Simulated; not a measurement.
`O=[C](S)[GaH2]` + NH₃ → `NC(=O)S` + `[GaH3]`  (substitution at a C–Ga bond)

Isolated molecules relaxed with PBE0-D4/def2-TZVP; ΔE leaves out vibrations. CCSD(T)/CBS is the MP2 limit (def2-TZVPP, def2-QZVPP) plus CCSD(T) − MP2 in def2-TZVPP, frozen cores. This one scheme is used for every species. DFT in def2-TZVPP. For Ga outer-core shells are correlated without core-valence functions, which leaves a few kJ/mol of doubt a bond. Scalar relativity is left out up to krypton. One conformer a species, not always the lowest.

`O=[C](S)[GaH2]`:

Cartesian coordinates in Å:
```
O 1.057 0.164 -1.822
C 0.664 -0.148 -0.733
S 1.508 -1.458 0.177
Ga -0.935 0.740 0.159
H 0.710 -1.400 1.255
H -1.671 1.872 -0.625
H -1.334 0.229 1.590
```

NH₃:

Cartesian coordinates in Å:
```
N 0.165 0.166 -0.157
H -0.225 -0.597 -0.697
H 0.673 -0.247 0.616
H -0.613 0.678 0.239
```

`NC(=O)S`:

```xyz
7

N    -0.176   -0.740    0.497
C     0.595    0.318    0.140
O     1.679    0.553    0.602
S    -0.092    1.437   -1.081
H    -0.954   -1.035   -0.062
H     0.262   -1.423    1.093
H    -1.314    0.892   -1.189
```

`[GaH3]`:

Z-matrix (Å, degrees):
```
Ga
H 1 1.568
H 1 1.568 2 120.0
H 1 1.568 2 120.0 3 -179.9
```

```csv
level,ΔE (kJ/mol)
r2SCAN0-D4,-32.1
ωB97M-V,-26.7
```

Question: What does CCSD(T)/CBS give? (Estimate.)

Answer: the program gave: -11.1 kJ/mol. The listed levels differ from it by -21.0, -15.6 kJ/mol.

Largest T1 diagnostic among the species: 0.017.

From PBE to PBE0 (25 % exact exchange), in def2-TZVPP and without D4, ΔE moves by −8.8 kJ/mol. At CCSD(T), def2-SVP lies −25.9 kJ/mol from the extrapolated value and def2-TZVPP −4.1 kJ/mol. In def2-TZVPP, CCSD(T) changes the Hartree–Fock value by +28.3 kJ/mol (the triples alone add +4.2 kJ/mol) and MP2 changes it by +26.8 kJ/mol.

CCSD(T)/CBS has its own doubt, a few kJ/mol and more with outer-core shells, so smaller differences from it don't rank the levels.

Wall-clock times of runs on species here (4 to 7 atoms): CCSD(T)/def2-SVP single point (4 runs), 0.51 to 2.3 s each; r2SCAN0-D4/def2-TZVPP single point (4 runs), 0.86 to 3.1 s each; wB97M-V/def2-TZVPP single point (4 runs), 1.9 to 7 s each; PBE0-D4/def2-TZVP relaxation (4 runs), 2.3 to 20 s each; CCSD(T)/def2-TZVPP single point (4 runs), 1.6 to 36 s each; PBE0-D4/def2-TZVP vibrational analysis (4 runs), 7.5 to 62 s each. They ran on 2 to 4 threads of AMD EPYC 7R13 or Arm Neoverse V2 (where recorded). Some hosts were shared with other jobs. The program was a development build.
